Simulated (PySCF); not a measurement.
Calculation: TPSSh-D3(BJ)/def2-TZVP // B3LYP-D3(BJ)/def2-TZVP (PySCF).

```python
import json, numpy as np
from pyscf import gto, dft
from fastk import lowrank_exchange
atoms = """
C      2.417683     0.735384    -0.322750
C      1.529483     0.114353     0.199260
C      0.508287    -0.634946     0.839226
C     -0.789115    -0.587679     0.520202
C     -1.373581     0.270981    -0.544877
F     -2.295289    -0.471889    -1.292627
H      3.199860     1.284585    -0.786459
H      0.828451    -1.277228     1.652643
H     -1.492940    -1.198066     1.073941
H     -1.922075     1.114219    -0.113230
H     -0.610763     0.650288    -1.225328
"""
def scf(charge, spin, dm0=None):
    mol = gto.M(atom=atoms, basis='def2-tzvp', ecp={}, charge=charge, spin=spin, verbose=4, max_memory=3360)
    mf = dft.KS(mol, xc='tpssh').density_fit(auxbasis="def2-universal-jkfit")
    mf.disp = 'd3bj'
    mf.grids.level = 3
    mf.conv_tol = 1e-8
    mf.max_cycle = 60
    mf.kernel(dm0)
    if not mf.converged:
        mf = mf.newton().run(mf.mo_coeff, mf.mo_occ).undo_soscf()
    return mf
mf = scf(0, 0)
lowrank_exchange(mf)  # same exchange matrices as the stock routine, built faster for response steps
e, occ = np.ravel(mf.mo_energy), np.ravel(mf.mo_occ)
ev = 27.211386245988
occupied, empty = np.sort(e[occ > 0]) * ev, np.sort(e[occ == 0]) * ev
print("highest occupied levels (eV):", np.round(occupied[-6:], 3))
print("lowest empty levels (eV):", np.round(empty[:6], 3))
res = dict(converged=bool(mf.converged), energy=mf.e_tot, dispersion=float(mf.get_dispersion()) if mf.do_disp() else 0.0, nlc=bool(mf.do_nlc()), nao=mf.mol.nao, cycles=mf.cycles,
           occupied=occupied[-8:].tolist(), empty=empty[:8].tolist(), dipole=mf.dip_moment().tolist(), s2=float(mf.spin_square()[0]),
           mulliken=mf.mulliken_pop(verbose=3)[1].tolist(), meta_lowdin=mf.mulliken_meta(verbose=3)[1].tolist())
mf.grids = dft.gen_grid.Grids(mf.mol).set(level=2).build()  # coarser grid for the response steps
for singlet, n in ((True, 6), (False, 3)):
    td = mf.TDA(); td.singlet = singlet; td.nstates = n; td.conv_tol = 1e-4; td.kernel(); td.analyze(verbose=3)
    res["singlets" if singlet else "triplets"] = dict(e=(td.e * ev).tolist(), converged=np.ravel(td.converged).tolist(), f=td.oscillator_strength().tolist() if singlet else None)
dm = mf.make_rdm1()
res["vertical"] = []
for charge, spin in [(1, 1)]:
    ion = scf(charge, spin, np.array([dm / 2, dm / 2]) if dm.ndim == 2 else dm.sum(0))
    res["vertical"].append(dict(charge=charge, spin=spin, energy=ion.e_tot, converged=bool(ion.converged), s2=float(ion.spin_square()[0]), homo=float(np.ravel(ion.mo_energy)[np.ravel(ion.mo_occ) > 0].max() * ev)))
json.dump(res, open("result.json", "w"))
```

Output (fastk is a local helper that only speeds up exchange builds; the second block of atomic charges is the meta-Löwdin one):

```
nuclear repulsion = 195.763845783527
number of shells = 86
number of NR pGTOs = 316
number of NR cGTOs = 216
basis = def2-tzvp
ecp = {}

******** <class 'pyscf.df.df_jk.DFRKS'> ********
method = DFRKS
initial guess = minao
damping factor = 0
level_shift factor = 0
DIIS = <class 'pyscf.scf.diis.CDIIS'>
diis_start_cycle = 1
diis_space = 8
diis_damp = 0
SCF conv_tol = 1e-08
SCF conv_tol_grad = None
SCF max_cycles = 60
direct_scf = False
XC library pyscf.dft.libxc version 7.1.2
    S. Lehtola, C. Steigemann, M. J. T. Oliveira, and M. A. L. Marques,  SoftwareX 7, 1–5 (2018)
XC functionals = tpssh
    V. N. Staroverov, G. E. Scuseria, J. Tao, and J. P. Perdew,  J. Chem. Phys. 119, 12129 (2003)
radial grids:
    Treutler-Ahlrichs [JCP 102, 346 (1995); DOI:10.1063/1.469408] (M4) radial grids

becke partition: Becke, JCP 88, 2547 (1988); DOI:10.1063/1.454033
grids dens level: 3
symmetrized grids: False
small_rho_cutoff = 0
Initial guess from minao.
tot grids = 133896
******** <class 'pyscf.df.df.DF'> ********
auxbasis = def2-universal-jkfit
Calc dispersion correction with DFTD3.
Parameters: xc=tpssh, version=d3bj, atm=False
init E= -293.998728031846
  HOMO = -0.296455481145461  LUMO = -0.12179953806157  gap/eV = 4.75263
cycle= 1 E= -293.353440142912  delta_E= 0.645  |g|= 0.587  |ddm|= 3.08
  HOMO = -0.190060065865758  LUMO = -0.0227478408704727  gap/eV = 4.55280
cycle= 2 E= -293.296168908614  delta_E= 0.0573  |g|= 0.856  |ddm|=  1.9
  HOMO = -0.234183407576321  LUMO = -0.0504276646673247  gap/eV = 5.00025
cycle= 3 E= -293.416340740244  delta_E= -0.12  |g|= 0.141  |ddm|= 1.33
  HOMO = -0.250266262848445  LUMO = -0.0645312106908769  gap/eV = 5.05411
cycle= 4 E= -293.419799462622  delta_E= -0.00346  |g|= 0.044  |ddm|= 0.138
  HOMO = -0.24644729546516  LUMO = -0.0601247198518848  gap/eV = 5.07010
cycle= 5 E= -293.420063988448  delta_E= -0.000265  |g|= 0.0294  |ddm|= 0.0503
  HOMO = -0.245679336231994  LUMO = -0.0600250959412527  gap/eV = 5.05191
cycle= 6 E= -293.420283263686  delta_E= -0.000219  |g|= 0.00679  |ddm|= 0.0254
  HOMO = -0.245791015616433  LUMO = -0.0600085533681103  gap/eV = 5.05540
cycle= 7 E= -293.420292807933  delta_E= -9.54e-06  |g|= 0.00323  |ddm|= 0.00584
  HOMO = -0.245910880296687  LUMO = -0.0601085415105764  gap/eV = 5.05594
cycle= 8 E= -293.420295533286  delta_E= -2.73e-06  |g|= 0.000396  |ddm|= 0.00295
  HOMO = -0.245915015124133  LUMO = -0.0601245349789323  gap/eV = 5.05562
cycle= 9 E= -293.420295572383  delta_E= -3.91e-08  |g|= 0.000136  |ddm|= 0.000695
  HOMO = -0.245912371300079  LUMO = -0.0601157718625949  gap/eV = 5.05578
cycle= 10 E= -293.420295576559  delta_E= -4.18e-09  |g|= 3.94e-05  |ddm|= 0.000187
  HOMO = -0.24591252952164  LUMO = -0.0601179803646446  gap/eV = 5.05573
Extra cycle  E= -293.420295576245  delta_E= 3.14e-10  |g|= 5.25e-05  |ddm|= 9.25e-05
converged SCF energy = -293.420295576245
highest occupied levels (eV): [-10.808  -9.352  -8.999  -8.792  -7.556  -6.692]
lowest empty levels (eV): [-1.636  0.288  1.589  1.721  1.888  2.116]
Calc dispersion correction with DFTD3.
Parameters: xc=tpssh, version=d3bj, atm=False
Dipole moment(X, Y, Z, Debye):  0.93252,  0.79393,  1.09796
 ** Mulliken atomic charges  **
charge of    0C =     -0.10411
charge of    1C =      0.03183
charge of    2C =     -0.27938
charge of    3C =     -0.11137
charge of    4C =      0.04426
charge of    5F =     -0.24016
charge of    6H =      0.17004
charge of    7H =      0.13116
charge of    8H =      0.12943
charge of    9H =      0.10458
charge of   10H =      0.12372
 ** Mulliken atomic charges  **
charge of    0C =     -0.19947
charge of    1C =     -0.03675
charge of    2C =     -0.11898
charge of    3C =     -0.09632
charge of    4C =      0.09332
charge of    5F =     -0.33120
charge of    6H =      0.17526
charge of    7H =      0.14019
charge of    8H =      0.12853
charge of    9H =      0.12055
charge of   10H =      0.12487
tot grids = 94504

******** <class 'pyscf.tdscf.rks.TDA'> for <class 'pyscf.df.df_jk.DFRKS'> ********
nstates = 6 singlet
deg_eia_thresh = 1.000e-03
wfnsym = None
conv_tol = 0.0001
eigh lindep = 1e-12
eigh level_shift = 0
eigh max_cycle = 100

Excitation energies (eV)
[5.2219601  5.74118302 6.27308417 6.77414748 6.84858891 7.65108966]

** Singlet excitation energies and oscillator strengths **
Excited State   1:      5.22196 eV    237.43 nm  f=0.0054
Excited State   2:      5.74118 eV    215.96 nm  f=0.3137
Excited State   3:      6.27308 eV    197.64 nm  f=0.0097
Excited State   4:      6.77415 eV    183.03 nm  f=0.0208
Excited State   5:      6.84859 eV    181.04 nm  f=0.0053
Excited State   6:      7.65109 eV    162.05 nm  f=0.0153

******** <class 'pyscf.tdscf.rks.TDA'> for <class 'pyscf.df.df_jk.DFRKS'> ********
nstates = 3 triplet
deg_eia_thresh = 1.000e-03
wfnsym = None
conv_tol = 0.0001
eigh lindep = 1e-12
eigh level_shift = 0
eigh max_cycle = 100

Excitation energies (eV)
[3.38463471 4.88300253 5.53965427]

** Triplet excitation energies and oscillator strengths **
Excited State   1:      3.38463 eV    366.31 nm  f=0.0000
Excited State   2:      4.88300 eV    253.91 nm  f=0.0000
Excited State   3:      5.53965 eV    223.81 nm  f=0.0000

nuclear repulsion = 195.763845783527
number of shells = 86
number of NR pGTOs = 316
number of NR cGTOs = 216
basis = def2-tzvp
ecp = {}

******** <class 'pyscf.df.df_jk.DFUKS'> ********
method = DFUKS
initial guess = minao
damping factor = 0
level_shift factor = 0
DIIS = <class 'pyscf.scf.diis.CDIIS'>
diis_start_cycle = 1
diis_space = 8
diis_damp = 0
SCF conv_tol = 1e-08
SCF conv_tol_grad = None
SCF max_cycles = 60
direct_scf = False
number electrons alpha = 22  beta = 21
XC library pyscf.dft.libxc version 7.1.2
    S. Lehtola, C. Steigemann, M. J. T. Oliveira, and M. A. L. Marques,  SoftwareX 7, 1–5 (2018)
XC functionals = tpssh
    V. N. Staroverov, G. E. Scuseria, J. Tao, and J. P. Perdew,  J. Chem. Phys. 119, 12129 (2003)
radial grids:
    Treutler-Ahlrichs [JCP 102, 346 (1995); DOI:10.1063/1.469408] (M4) radial grids

becke partition: Becke, JCP 88, 2547 (1988); DOI:10.1063/1.454033
grids dens level: 3
symmetrized grids: False
small_rho_cutoff = 0
tot grids = 133896
******** <class 'pyscf.df.df.DF'> ********
auxbasis = def2-universal-jkfit
Calc dispersion correction with DFTD3.
Parameters: xc=tpssh, version=d3bj, atm=False
init E= -293.420295576245
  alpha nocc = 22  HOMO = -0.245911807375364  LUMO = -0.0601142837639088
  beta  nocc = 21  HOMO = -0.277694589068997  LUMO = -0.245911807375357

WARN: HOMO -0.245911807375364 >= LUMO -0.245911807375357

cycle= 1 E= -293.047352585364  delta_E= 0.373  |g|= 0.214  |ddm|= 0.416
  alpha nocc = 22  HOMO = -0.506765145889668  LUMO = -0.328142089338819
  beta  nocc = 21  HOMO = -0.516313746363504  LUMO = -0.491362911391377
  HOMO = -0.50676514589  LUMO = -0.491362911391  gap/eV = 0.41912
cycle= 2 E= -292.972072550027  delta_E= 0.0753  |g|= 0.419  |ddm|= 0.69
  alpha nocc = 22  HOMO = -0.510909568698703  LUMO = -0.284357262073431
  beta  nocc = 21  HOMO = -0.519876696160726  LUMO = -0.452273306558027
  HOMO = -0.510909568699  LUMO = -0.452273306558  gap/eV = 1.59557
cycle= 3 E= -293.070075143725  delta_E= -0.098  |g|= 0.177  |ddm|= 0.456
  alpha nocc = 22  HOMO = -0.499454630636588  LUMO = -0.271530891062987
  beta  nocc = 21  HOMO = -0.509222469612835  LUMO = -0.438360582426458
  HOMO = -0.499454630637  LUMO = -0.438360582426  gap/eV = 1.66245
cycle= 4 E= -293.080184148736  delta_E= -0.0101  |g|= 0.0324  |ddm|= 0.152
  alpha nocc = 22  HOMO = -0.497829009350444  LUMO = -0.268949811697446
  beta  nocc = 21  HOMO = -0.505626250133208  LUMO = -0.433679012814668
  HOMO = -0.49782900935  LUMO = -0.433679012815  gap/eV = 1.74561
cycle= 5 E= -293.080655752128  delta_E= -0.000472  |g|= 0.0205  |ddm|= 0.0507
  alpha nocc = 22  HOMO = -0.498007926954642  LUMO = -0.268001997074848
  beta  nocc = 21  HOMO = -0.506590356463446  LUMO = -0.432744604409269
  HOMO = -0.498007926955  LUMO = -0.432744604409  gap/eV = 1.77591
cycle= 6 E= -293.080824783912  delta_E= -0.000169  |g|= 0.0104  |ddm|= 0.0206
  alpha nocc = 22  HOMO = -0.498672643587857  LUMO = -0.268415627063298
  beta  nocc = 21  HOMO = -0.506646240582806  LUMO = -0.432637809105056
  HOMO = -0.498672643588  LUMO = -0.432637809105  gap/eV = 1.79690
cycle= 7 E= -293.080870214609  delta_E= -4.54e-05  |g|= 0.00716  |ddm|= 0.0116
  alpha nocc = 22  HOMO = -0.498712533254777  LUMO = -0.268255318510523
  beta  nocc = 21  HOMO = -0.506959644692963  LUMO = -0.432500172632018
  HOMO = -0.498712533255  LUMO = -0.432500172632  gap/eV = 1.80173
cycle= 8 E= -293.080906172406  delta_E= -3.6e-05  |g|= 0.00148  |ddm|= 0.00639
  alpha nocc = 22  HOMO = -0.498698930305223  LUMO = -0.268224368076805
  beta  nocc = 21  HOMO = -0.507014992199099  LUMO = -0.432485480212026
  HOMO = -0.498698930305  LUMO = -0.432485480212  gap/eV = 1.80176
cycle= 9 E= -293.080908935747  delta_E= -2.76e-06  |g|= 0.00106  |ddm|= 0.00328
  alpha nocc = 22  HOMO = -0.498661556014766  LUMO = -0.268196255171897
  beta  nocc = 21  HOMO = -0.506907535968458  LUMO = -0.432440106000843
  HOMO = -0.498661556015  LUMO = -0.432440106001  gap/eV = 1.80198
cycle= 10 E= -293.080909876174  delta_E= -9.4e-07  |g|= 0.000552  |ddm|= 0.00149
  alpha nocc = 22  HOMO = -0.498659248337206  LUMO = -0.268159551222421
  beta  nocc = 21  HOMO = -0.506906427727397  LUMO = -0.432428487784538
  HOMO = -0.498659248337  LUMO = -0.432428487785  gap/eV = 1.80223
cycle= 11 E= -293.080910202351  delta_E= -3.26e-07  |g|= 0.000267  |ddm|= 0.000993
  alpha nocc = 22  HOMO = -0.498683532599311  LUMO = -0.268166979993122
  beta  nocc = 21  HOMO = -0.506912031235114  LUMO = -0.432426822040323
  HOMO = -0.498683532599  LUMO = -0.43242682204  gap/eV = 1.80294
cycle= 12 E= -293.080910286869  delta_E= -8.45e-08  |g|= 0.000142  |ddm|= 0.000561
  alpha nocc = 22  HOMO = -0.498695820269127  LUMO = -0.268171627819704
  beta  nocc = 21  HOMO = -0.506926060960312  LUMO = -0.432435393451055
  HOMO = -0.498695820269  LUMO = -0.432435393451  gap/eV = 1.80304
cycle= 13 E= -293.080910304927  delta_E= -1.81e-08  |g|= 0.000105  |ddm|= 0.000268
  alpha nocc = 22  HOMO = -0.498684522936209  LUMO = -0.268162075740179
  beta  nocc = 21  HOMO = -0.506910114364959  LUMO = -0.432423811947064
  HOMO = -0.498684522936  LUMO = -0.432423811947  gap/eV = 1.80305
cycle= 14 E= -293.080910311854  delta_E= -6.93e-09  |g|= 2.72e-05  |ddm|= 0.000174
  alpha nocc = 22  HOMO = -0.498689901359525  LUMO = -0.268164226132953
  beta  nocc = 21  HOMO = -0.506915881523491  LUMO = -0.432426303752749
  HOMO = -0.49868990136  LUMO = -0.432426303753  gap/eV = 1.80312
Extra cycle  E= -293.080910312127  delta_E= -2.72e-10  |g|= 3.29e-05  |ddm|= 5.8e-05
converged SCF energy = -293.080910312127  <S^2> = 0.76183276  2S+1 = 2.011798
```

Cost: around 13 core-minutes (rough).
